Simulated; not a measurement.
Results of a calculation; reference values are marked as such.
All-electron atom: the krypton ion Kr26+ in [Ne].

Code: a radial shooting solver on a logarithmic mesh with Libxc functionals. Model: scalar-relativistic Kohn-Sham, r2SCAN, spin-polarised, spherical densities, finite nucleus; meta-GGA in the generalised Kohn-Sham scheme; Fermi nuclear charge, rms radius 4.1884 fm.

Energy parts (Ry):
part                        energy
total                  -4653.95216
kinetic                 4778.45134
electron-nucleus      -10009.37077
Hartree                  695.61429
exchange-correlation    -118.64702

Orbitals (lengths in bohr, moments of r in powers of bohr; r(max) is where P^2 peaks; r(90%) holds 90 % of the orbital's charge):
orbital  occ.  eigenvalue (Ry)   r(max)      <r>  r(90%)
1s          2        -1137.961  0.02707  0.04146  0.0741
2s          2        -227.2513   0.1528   0.1797   0.276
2p          6        -212.0521   0.1220   0.1563   0.253
3s          0        -89.00401   0.4161   0.4398   0.638
3p          0        -84.37995   0.3994   0.4257   0.630
3d          0        -78.81643   0.3147   0.3751   0.572

The highest occupied level is 2p at -2885.1 eV. Summed over all electrons, <r^2> = 0.2586 bohr^2, which gives a Langevin (diamagnetic) susceptibility term of -0.205 x 10^-6 cm^3/mol.

Run time: the calculation behind this needed 0.1 s of wall time on one thread (processor not recorded).
